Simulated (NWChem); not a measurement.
System: InNH₃Cl₃; SMILES of its parts N.[Cl][In]([Cl])[Cl]

Excerpt of the output:

```
             Northwest Computational Chemistry Package (NWChem) 7.3.0
             --------------------------------------------------------

 C3  symmetry detected

                             Geometry "geometry" -> ""
                             -------------------------

 Output coordinates in angstroms (scale by  1.889725989 to convert to a.u.)

  No.       Tag          Charge          X              Y              Z
 ---- ---------------- ---------- -------------- -------------- --------------
    1 In                  49.0000     0.00000000    -0.00000000     0.10322215
    2 Cl                  17.0000     2.25901435     0.35659246     0.37341954
    3 Cl                  17.0000    -0.82068905    -2.13466004     0.37341954
    4 Cl                  17.0000    -1.43832530     1.77806759     0.37341954
    5 N                    7.0000     0.00000000     0.00000000    -2.30584787
    6 H                    1.0000    -0.71271656     0.63564648    -2.65378227
    7 H                    1.0000    -0.19412772    -0.93505388    -2.65378227
    8 H                    1.0000     0.90684427     0.29940741    -2.65378227

 Effective nuclear repulsion energy (a.u.)     878.6528899914

      Symmetry information
      --------------------

 Group name             C3
 Group number              5
 Group order               3
 No. of unique centers     4

                                Z-matrix (autoz)
                                --------

 Units are Angstrom for bonds and degrees for angles

      Type          Name      I     J     K     L     M      Value
      ----------- --------  ----- ----- ----- ----- ----- ----------
    1 Stretch                  1     2                       2.30289
    2 Stretch                  1     3                       2.30289
    3 Stretch                  1     4                       2.30289
    4 Stretch                  1     5                       2.40907
    5 Stretch                  5     6                       1.01640
    6 Stretch                  5     7                       1.01640
    7 Stretch                  5     8                       1.01640
    8 Bend                     1     5     6               110.01830
    9 Bend                     1     5     7               110.01830
   10 Bend                     1     5     8               110.01830
   11 Bend                     2     1     3               118.64300
   12 Bend                     2     1     4               118.64300
   13 Bend                     2     1     5                96.73801
   14 Bend                     3     1     4               118.64300
   15 Bend                     3     1     5                96.73801
   16 Bend                     4     1     5                96.73801
   17 Bend                     6     5     7               108.91865
   18 Bend                     6     5     8               108.91865
   19 Bend                     7     5     8               108.91865
   20 Torsion                  2     1     5     6        -129.30107
   21 Torsion                  2     1     5     7         110.69893
   22 Torsion                  2     1     5     8          -9.30107
   23 Torsion                  3     1     5     6         110.69893
   24 Torsion                  3     1     5     7          -9.30107
   25 Torsion                  3     1     5     8        -129.30107
   26 Torsion                  4     1     5     6          -9.30107
   27 Torsion                  4     1     5     7        -129.30107
   28 Torsion                  4     1     5     8         110.69893

                           NWChem Geometry Optimization
                           ----------------------------

 maximum gradient threshold         (gmax) =   0.000450
 rms gradient threshold             (grms) =   0.000300
 maximum cartesian step threshold   (xmax) =   0.001800
 rms cartesian step threshold       (xrms) =   0.001200
 fixed trust radius                (trust) =   0.300000
 source of zmatrix                         =   autoz

          -------------------
          Energy Minimization
          -------------------

 Using diagonal initial Hessian
 Scaling for Hessian diagonals: bonds = 1.00  angles = 0.25  torsions = 0.10

          --------
          Step   0

                                 NWChem DFT Module
                                 -----------------

 Summary of "ao basis" -> "ao basis" (spherical)
 ------------------------------------------------------------------------------
       Tag                 Description            Shells   Functions and Types
 ---------------- ------------------------------  ------  ---------------------
 In                         def2-svp                10       26   4s4p2d
 Cl                         def2-svp                 8       18   4s3p1d
 N                          def2-svp                 6       14   3s2p1d
 H                          def2-svp                 3        5   2s1p

      Symmetry analysis of basis
      --------------------------

        a          39
        e+         35
        e-         35

  Rotation of axis

[...]

      ----------------------
      Optimization converged
      ----------------------

  Step       Energy      Delta E   Gmax     Grms     Xrms     Xmax
  ---- ---------------- -------- -------- -------- -------- --------
@    9   -1626.49095064 -6.1D-08  0.00001  0.00001  0.00058  0.00138
                                     ok       ok       ok       ok

                                Z-matrix (autoz)
                                --------

 Units are Angstrom for bonds and degrees for angles

      Type          Name      I     J     K     L     M      Value     Gradient
      ----------- --------  ----- ----- ----- ----- ----- ---------- ----------
    1 Stretch                  1     2                       2.35170   -0.00001
    2 Stretch                  1     3                       2.35170   -0.00001
    3 Stretch                  1     4                       2.35170   -0.00001
    4 Stretch                  1     5                       2.29780   -0.00000
    5 Stretch                  5     6                       1.02131   -0.00001
    6 Stretch                  5     7                       1.02131   -0.00001
    7 Stretch                  5     8                       1.02131   -0.00001
    8 Bend                     1     5     6               110.40511    0.00001
    9 Bend                     1     5     7               110.40511    0.00001
   10 Bend                     1     5     8               110.40511    0.00001
   11 Bend                     2     1     3               118.11358    0.00000
   12 Bend                     2     1     4               118.11358    0.00000
   13 Bend                     2     1     5                97.96185   -0.00001
   14 Bend                     3     1     4               118.11358    0.00000
   15 Bend                     3     1     5                97.96185   -0.00001
   16 Bend                     4     1     5                97.96185   -0.00001
   17 Bend                     6     5     7               108.52140   -0.00001
   18 Bend                     6     5     8               108.52140   -0.00001
   19 Bend                     7     5     8               108.52140   -0.00001
   20 Torsion                  2     1     5     6        -119.97516    0.00000
   21 Torsion                  2     1     5     7         120.02484    0.00000
   22 Torsion                  2     1     5     8           0.02484    0.00000
   23 Torsion                  3     1     5     6         120.02484    0.00000
   24 Torsion                  3     1     5     7           0.02484    0.00000
   25 Torsion                  3     1     5     8        -119.97516    0.00000
   26 Torsion                  4     1     5     6           0.02484    0.00000
   27 Torsion                  4     1     5     7        -119.97516    0.00000
   28 Torsion                  4     1     5     8         120.02484    0.00000

                         Geometry "geometry" -> "geometry"
                         ---------------------------------

 Output coordinates in angstroms (scale by  1.889725989 to convert to a.u.)

  No.       Tag          Charge          X              Y              Z
 ---- ---------------- ---------- -------------- -------------- --------------
    1 In                  49.0000     0.00000000     0.00000000     0.02981699
    2 Cl                  17.0000     2.29133483     0.41733045     0.35555936
    3 Cl                  17.0000    -0.78424864    -2.19301939     0.35555936
    4 Cl                  17.0000    -1.50708618     1.77568895     0.35555936
    5 N                    7.0000     0.00000000     0.00000000    -2.26798698
    6 H                    1.0000    -0.61909369     0.73007397    -2.62407401
    7 H                    1.0000    -0.32271576    -0.90118785    -2.62407401
    8 H                    1.0000     0.94180945     0.17111388    -2.62407401

 Effective nuclear repulsion energy (a.u.)     869.4574719680

      Symmetry information
      --------------------

 Group name             C3
 Group number              5
 Group order               3
 No. of unique centers     4

                Final and change from initial internal coordinates
                --------------------------------------------------

                                Z-matrix (autoz)
                                --------

 Units are Angstrom for bonds and degrees for angles

[...]
```

Level: PBE0/def2-SVP with def2 effective core potentials on In. Not confirmed as a minimum by frequencies. def2 effective core potentials on In; no spin-orbit coupling.

Write an input that gives this output.

One answer among several that fit: the input that was run:
```
start job
memory heap 200 mb stack 900 mb global 1100 mb
geometry units angstroms
  In    -0.004136     0.037159     0.041703
  Cl     2.239960     0.533807     0.185320
  Cl    -0.918967    -1.396929     1.593990
  Cl    -1.393596     1.513067    -1.051301
  N      0.174221    -1.562058    -1.751148
  H     -0.487014    -1.334845    -2.487648
  H     -0.026755    -2.496942    -1.404262
  H      1.114922    -1.549765    -2.136016
end
basis spherical
  * library def2-svp
end
ecp
  In library def2-ecp
end
dft
  xc pbe0
  iterations 150
end
driver
  maxiter 120
end
task dft optimize
```
